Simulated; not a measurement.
C3H10Si, triplet, at the geometry of the source list (a higher spin typed on purpose: for a closed-shell molecule this is an excited state). Base run: MP2/6-31G* run with an electronic-structure code.

Here is a job for the program.
Input:
```yaml
crystal:
  periodic: [false, false, false]
  atoms:
    - {symbol: Si, position_ang: [0.06090000, 0.22490000, 0.46560000]}
    - {symbol: C, position_ang: [-0.93200000, 1.38420000, -0.67160000]}
    - {symbol: C, position_ang: [1.76960000, -0.11080000, -0.30300000]}
    - {symbol: C, position_ang: [-0.87690000, -1.41820000, 0.67490000]}
    - {symbol: H, position_ang: [0.23360000, 0.86220000, 1.78490000]}
    - {symbol: H, position_ang: [-1.08030000, 0.94810000, -1.65580000]}
    - {symbol: H, position_ang: [-1.91320000, 1.59710000, -0.25810000]}
    - {symbol: H, position_ang: [-0.42270000, 2.33340000, -0.80880000]}
    - {symbol: H, position_ang: [2.36230000, -0.76890000, 0.32530000]}
    - {symbol: H, position_ang: [1.68360000, -0.58130000, -1.27870000]}
    - {symbol: H, position_ang: [2.33130000, 0.80940000, -0.43310000]}
    - {symbol: H, position_ang: [-1.02380000, -1.91880000, -0.27830000]}
    - {symbol: H, position_ang: [-1.85700000, -1.25970000, 1.11460000]}
    - {symbol: H, position_ang: [-0.33550000, -2.10170000, 1.32220000]}
basis:
  gaussian:
    orbitals: 6-31G*
magnetization: {spin_polarized: true, initial_magnetization: 2}
correlation: {method: mp2}
```

The base run was repeated with changes; each row names its change, and settings that it needs were set with it.

| change | ΔE vs base (kcal/mol) | SCF-reference <S^2> |
|---|---|---|
| base | 0.000 | 2.009 |
| charge = 0; multiplicity = 1 | -213.1 | 0.000 |
| charge = 1; multiplicity = 4 | 237.5 | 3.801 |
| charge = 2; multiplicity = 3 | 396.2 | 2.050 |
| charge = 0; multiplicity = 7 | 392.5 | 12.021 |
| charge = -1; multiplicity = 2 | -106.5 | 0.756 |
| charge = 1; multiplicity = 2 | 30.02 | 0.762 |
| charge = 0; multiplicity = 5 | 201.8 | 6.021 |

All states are at the same geometry, so the differences are vertical. Another spin state of an ion may lie lower. Anions depend strongly on diffuse functions, and one that lies above the neutral species isn't bound at this level. A row whose <S^2> is well above S(S+1) is a mixture of spin states.
